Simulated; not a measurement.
Program: an electronic-structure code.

input.yaml

```yaml
crystal:
  periodic: [false, false, false]
  atoms:
    - { symbol: Si, position_ang: [0.054484, 0.036148, 0.023339] }
    - { symbol: F, position_ang: [0.172239, 0.636559, 1.524196] }
    - { symbol: H, position_ang: [1.383537, 0.16282, -0.642762] }
    - { symbol: H, position_ang: [-1.031242, 0.791059, -0.680581] }
    - { symbol: O, position_ang: [-0.319582, -1.572858, 0.076242] }
    - { symbol: Si, position_ang: [-1.656948, -2.506541, 0.464035] }
    - { symbol: H, position_ang: [-1.568811, -2.969089, 1.886279] }
    - { symbol: H, position_ang: [-2.923514, -1.719487, 0.280421] }
    - { symbol: H, position_ang: [-1.671564, -3.693911, -0.44637] }
basis:
  gaussian: { orbitals: "6-31G*" }
hamiltonian:
  xc: pbe
  dispersion: d4
md:
  timestep: 0.5
  n_steps: 25
  ensemble: nve
  temperature: 300.0
  initial_velocities: maxwell_boltzmann
  seed: 115025
  temperature_schedule: [{ n_steps: 10, end_temperature: 100.0 }]
```

Command:

```bash
$ dft run input.yaml --threads 1 --pin off --max-ram 2048MiB --backend cpu --events-out ev --progress --plain --runs-dir out
```

Question: Does this input run?

Answer: The input was rejected before any iteration.

```
Error: invalid value for `md.temperature_schedule`: only applies to ensemble: nvt_langevin, nvt_nose_hoover or npt_langevin, whose set-point it moves — drop it or switch ensemble
```

The PBE-D4/6-31G* dynamics run behind this (9 atoms in its input) lasted 0.03 s of wall time on one thread of Arm Neoverse V1. The host was shared, so the time is rough. The program was a development build.
